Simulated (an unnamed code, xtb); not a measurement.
One start relaxed at several levels (xtb for GFN2-xTB, else the unnamed code in def2-TZVP; the unnamed code runs restricted): C5H6, drawn as C#C/C=C\C.

```xyz
11

C     -0.4340     0.7305    -1.2346
C      0.8140     0.1089    -0.8682
C      0.9957    -0.5024     0.3065
C     -0.0740    -0.6014     1.3522
C     -1.4775     1.2503    -1.5415
H      1.6312     0.1427    -1.5770
H      1.9605    -0.9484     0.5154
H     -0.9514    -1.1495     0.9485
H      0.3150    -1.1518     2.2343
H     -0.3859     0.4144     1.6749
H     -2.3937     1.7066    -1.8105
```
Charge 0, spin multiplicity 1.

The start has about Cs symmetry, which a relaxation tends to keep; saddle points are then followed down their imaginary modes, and whether a run stops on one can hang on numerical noise. Bonds are judged by distance (1.2 times the sum of covalent radii, 1.32 for bridging hydrogen, 1.5 where pieces are held stiffly; atoms across a flat four-ring of two O, N, S or halogen bridges, and doubly bridged s-block atoms, are not joined).

| level | first stationary point | lowering from it (kcal/mol) | final structure | point group | C–C bonds (Å) | C–H bonds (Å) | lowest mode (cm⁻¹) | rough cost (core-s, shared machine) |
|---|---|---|---|---|---|---|---|---|
| GFN2-xTB | first-order saddle, 134i cm⁻¹ | 1.0 | same bonds | Cs | 1.201 to 1.490 | 1.049 to 1.090 | 128 | - |
| PBE0-D3(BJ) | first-order saddle, 150i cm⁻¹ | 1.3 | same bonds | Cs | 1.204 to 1.484 | 1.064 to 1.095 | 144 | 1000 |

GFN2-xTB: Another start of this set ends 1.06 kcal/mol lower at this level (C#CC1CC1; Cs).
PBE0-D3(BJ): Another start of this set ends 2.47 kcal/mol lower at this level (C=C=CC=C; Cs).
